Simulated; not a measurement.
Values are calculated unless marked as measured or tabulated.
Ionisation ladder of rutherfordium, from Rf VIII to Rf XIII. Each ion is in the ground configuration listed by NIST, and IE = E(next ion) - E(this ion). Code: a radial shooting solver on a logarithmic mesh with Libxc functionals. Model: Dirac Kohn-Sham, PBEsol, spin-unpolarised, spherical densities, point nucleus; open shells are shared between the two j in proportion to 2j + 1.

[
 {"species": "Rf VIII", "configuration": "[Rn] 5f11", "E (hartree)": "-38757.8122", "IE, Delta-SCF (eV)": "127.18", "<r> HOMO (bohr)": "0.876", "IE, NIST (eV)": "119", "kind": "theory", "error (eV)": "+8.2"},
 {"species": "Rf IX", "configuration": "[Rn] 5f10", "E (hartree)": "-38753.1383", "IE, Delta-SCF (eV)": "149.79", "<r> HOMO (bohr)": "1.34", "IE, NIST (eV)": "146", "kind": "theory", "error (eV)": "+3.7"},
 {"species": "Rf X", "configuration": "[Rn] 5f9", "E (hartree)": "-38747.6337", "IE, Delta-SCF (eV)": "173.25", "<r> HOMO (bohr)": "1.31", "IE, NIST (eV)": "169", "kind": "theory", "error (eV)": "+4.2"},
 {"species": "Rf XI", "configuration": "[Rn] 5f8", "E (hartree)": "-38741.2670", "IE, Delta-SCF (eV)": "197.50", "<r> HOMO (bohr)": "1.28", "IE, NIST (eV)": "193", "kind": "theory", "error (eV)": "+4.5"},
 {"species": "Rf XII", "configuration": "[Rn] 5f7", "E (hartree)": "-38734.0090", "IE, Delta-SCF (eV)": "222.52", "<r> HOMO (bohr)": "1.25", "IE, NIST (eV)": "225", "kind": "theory", "error (eV)": "-2.5"},
 {"species": "Rf XIII", "configuration": "[Rn] 5f6", "E (hartree)": "-38725.8316", "IE, Delta-SCF (eV)": "248.26", "<r> HOMO (bohr)": "1.23", "IE, NIST (eV)": "244", "kind": "theory", "error (eV)": "+4.3"}
]

Reference values: NIST Atomic Spectra Database (exp. = measured, semi-emp. = semi-empirical, theory = theoretical value adopted there). The ionisation energy per charge of the ion left behind rises most, in proportion, at Rf IX ([Rn] 5f10), from 15.898 to 16.643 eV. Spin polarisation and multiplet splitting are left out, so open shells lie too high by an amount that depends on their filling. Sharing an open shell by 2j + 1 raises it above the true ground level by a part of the spin-orbit splitting, which enters the differences from NIST.

Beside tabulated values, note that spin-unpolarised runs miss the spin-polarisation part of the exchange energy of open shells.

Time and hardware: 7 timed runs behind this took 0.19 to 2.8 s of wall time each (median 0.19 s), on one thread (processor not recorded).
